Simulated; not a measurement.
Start from `C/C(O)=C/Br` and change one atom or group to get `C/C(O)=C/CCl`.

PBE0-D4/def2-TZVP geometries, multiplicity 1. Each molecule was computed in one conformer, which needn't be the lowest.

Scalar relativity is left out up to krypton.

| property | `C/C(O)=C/Br` |
| --- | --- |
| LUMO energy (PBE0/def2-TZVPP) / eV | 0.37 |
| LUMO energy (B3LYP/def2-TZVPP) / eV | 0.08 |
| HOMO–LUMO gap (ωB97M-V/def2-TZVPP) / eV | 11.11 |
| HOMO–LUMO gap (PBE0/def2-TZVPP) / eV | 6.93 |
| HOMO–LUMO gap (PBE/def2-TZVPP) / eV | 4.70 |
| LUMO energy (ωB97M-V/def2-TZVPP) / eV | 2.38 |

(1) What does the change do to each property? (Best estimate.)

Results:

(1) The calculation gave: 
```
                               property  `C/C(O)=C/CCl`  shift
     LUMO energy (PBE0/def2-TZVPP) / eV            0.13  -0.24
    LUMO energy (B3LYP/def2-TZVPP) / eV           -0.12  -0.20
HOMO–LUMO gap (ωB97M-V/def2-TZVPP) / eV           10.84  -0.27
   HOMO–LUMO gap (PBE0/def2-TZVPP) / eV            6.77  -0.16
    HOMO–LUMO gap (PBE/def2-TZVPP) / eV            4.61  -0.09
  LUMO energy (ωB97M-V/def2-TZVPP) / eV            2.01  -0.37
```

With PBE0 the HOMO falls by 0.09 eV and the LUMO falls by 0.24 eV, so the gap narrows by about 0.15 eV. PBE moves the HOMO by -0.10 eV and ωB97M-V by -0.10 eV.

B3LYP here is the variant with VWN-RPA as its local correlation; programs differ in this.

Spin–orbit coupling is left out; it splits and shifts lone-pair levels of the heavy atoms by tenths of an eV.

Positive LUMOs are unbound, so they and the gaps depend on the basis.

Wall times of runs on species here (10 to 13 atoms): PBE0-D4/def2-TZVPP single point (2 runs), 3.4 to 15 s each on 2 to 4 threads, plus one NVIDIA H100 GPU for one of the runs; PBE0-D4/def2-TZVP vibrational analysis, 3.1 min on 4 threads. They ran on AMD EPYC 7R13 or Arm Neoverse V1. The hosts and some GPUs were shared with other jobs. The program was a development build.
